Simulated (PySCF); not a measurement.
Br$_{3}$Sn (SMILES [Br][Sn]([Br])[Br]), doublet, geometry from GFN2-xTB (such geometries of metal compounds can be far from the true shape) (the spin is typed, not shown lowest) (all electrons, no relativity); SCAN/STO-3G (PySCF).

Starting point, a job that works:

The PySCF input:
```python
from pyscf import gto, scf, dft

mol = gto.M(
    atom='''
Sn   -0.305596    0.270789    0.557075
Br   -1.696788   -1.644657   -0.539141
Br    0.100948    2.020690   -1.334646
Br    2.032405   -0.762875    1.077965
''',
    basis='sto-3g',
    charge=0,
    spin=1,
    verbose=4,
)

mf = dft.UKS(mol)
mf.xc = 'scan'
mf.kernel()
```

It converges to -13604.78649 Eh.

Edit:
```diff
 mf.xc = 'scan'
+mf.max_cycles = 200
+mf.conv_tol = 1e-2
 mf.kernel()
```

Question: Predict the outcome of the edited job.

Answer: mf.max_cycles is no attribute (max_cycle is), and conv_tol is loose. The program accepts it and gives the same energy as the correct input, -13604.78649 Eh, so here the slip does no harm.

Edit:
```diff
     atom='''
-Sn   -0.305596    0.270789    0.557075
-Br   -1.696788   -1.644657   -0.539141
-Br    0.100948    2.020690   -1.334646
-Br    2.032405   -0.762875    1.077965
+Snx   -0.30559618    0.27078947    0.55707516
+Br   -1.69678763   -1.64465708   -0.53914098
+Br    0.10094843    2.02068988   -1.33464601
+Br    2.03240517   -0.76287491    1.07796533
 ''',
```

Question: What happens when this is run?

Answer: The element symbol of atom 1 was typed as Snx. The program stops before any SCF cycle: `RuntimeError: Unsupported atom symbol SNX`.
